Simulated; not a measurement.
Species: Fl. Configuration: [Rn] 5f14 6d10 7s2 7p2 (a chosen configuration; the ground configuration is not known).

Calculated with a radial shooting solver on a logarithmic mesh with Libxc functionals: scalar-relativistic Kohn-Sham, LDA (Slater exchange, Perdew-Wang correlation), spin-unpolarised, spherical densities, finite nucleus; Fermi nuclear charge, rms radius 6.1 fm (estimated from 0.836 A^(1/3) + 0.57 fm); hard spherical wall at 8 bohr.

Energy parts (eV):
| part | energy |
|---|---|
| total | -1339003.53 |
| kinetic | 1800339.18 |
| electron-nucleus | -3594349.02 |
| Hartree | 473604.92 |
| exchange-correlation | -18598.61 |

Orbitals (lengths in bohr, moments of r in powers of bohr; r(max) is where P^2 peaks):
| orbital | occ. | eigenvalue (eV) | r(max) | <r> |
|---|---|---|---|---|
| 1s | 2 | -201681.0 | 0.005014 | 0.009475 |
| 2s | 2 | -41431.26 | 0.03310 | 0.03982 |
| 2p | 6 | -30726.50 | 0.03108 | 0.04060 |
| 3s | 2 | -11154.46 | 0.09621 | 0.1042 |
| 3p | 6 | -8306.644 | 0.1055 | 0.1145 |
| 3d | 10 | -6640.059 | 0.08758 | 0.1059 |
| 4s | 2 | -3215.295 | 0.2134 | 0.2223 |
| 4p | 6 | -2294.588 | 0.2407 | 0.2512 |
| 4d | 10 | -1661.509 | 0.2437 | 0.2596 |
| 4f | 14 | -1082.281 | 0.2048 | 0.2459 |
| 5s | 2 | -850.6286 | 0.4241 | 0.4368 |
| 5p | 6 | -541.7539 | 0.4888 | 0.5082 |
| 5d | 10 | -309.4152 | 0.5371 | 0.5720 |
| 5f | 14 | -98.1271 | 0.5885 | 0.6726 |
| 6s | 2 | -162.4459 | 0.8342 | 0.8822 |
| 6p | 6 | -77.3794 | 1.015 | 1.104 |
| 6d | 10 | -16.9069 | 1.294 | 1.547 |
| 6f | 0 | 6.6375 | 5.168 | 4.920 |
| 7s | 2 | -15.3201 | 1.885 | 2.171 |
| 7p | 2 | -3.0420 | 2.830 | 3.381 |
| 7d | 0 | 3.3830 | 4.819 | 4.760 |

The highest occupied level is 7p at -3.042 eV. The electron density at the nucleus is 4.863e+07 e/bohr^3 (large components only). The density falls to 0.001 e/bohr^3 at r = 4.83 bohr. Summed over all electrons, <r^2> = 89.56 bohr^2, which gives a Langevin (diamagnetic) susceptibility term of -70.9 x 10^-6 cm^3/mol.

Timing: the run behind this took 0.18 s (wall time) on one thread (processor not recorded).
